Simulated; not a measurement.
Two isomers of C2H9NSSi: A = `CNC([SiH3])S`, B = `C[Si](C)(N)S`.

Computed with an electronic-structure code on PBE0-D4/def2-TZVP structures; ΔE is electronic, products minus reactants. CCSD(T)/CBS is the MP2 limit (def2-TZVPP, def2-QZVPP) plus CCSD(T) − MP2 in def2-TZVPP, frozen cores. DFT in def2-TZVPP. Each species was taken in one conformer, which may not be the lowest.

Problem. Which isomer does CCSD(T)/CBS put lower? Give the gap. (Best estimate.)

Solution. Computed: B, by 333.0 kJ/mol.

Problem. Give E(B) − E(A) in kJ/mol with MP2/def2-TZVPP, PBE0-D4, PBE-D4, CCSD/def2-TZVPP, r2SCAN-D4, B2PLYP, HF/def2-TZVPP. (An estimate is asked.)

Solution. The program gave: MP2/def2-TZVPP -338.1, PBE0-D4 -328.2, PBE-D4 -318.6, CCSD/def2-TZVPP -329.3, r2SCAN-D4 -339.6, B2PLYP -331.0, HF/def2-TZVPP -333.5. None reverses the order clearly.

Largest T1 diagnostic: 0.011.

From PBE to PBE0 (25 % exact exchange), in def2-TZVPP and without D4, E(B) − E(A) moves by −9.3 kJ/mol.

Wall times of runs on species here (14 atoms): PBE-D4/def2-TZVPP single point (2 runs), 3.6 to 3.8 s each; CCSD(T)/def2-TZVPP single point (2 runs), 15 to 16 min each. They ran on 4 threads of Arm Neoverse V1. The hosts were shared, and the program was a development build.
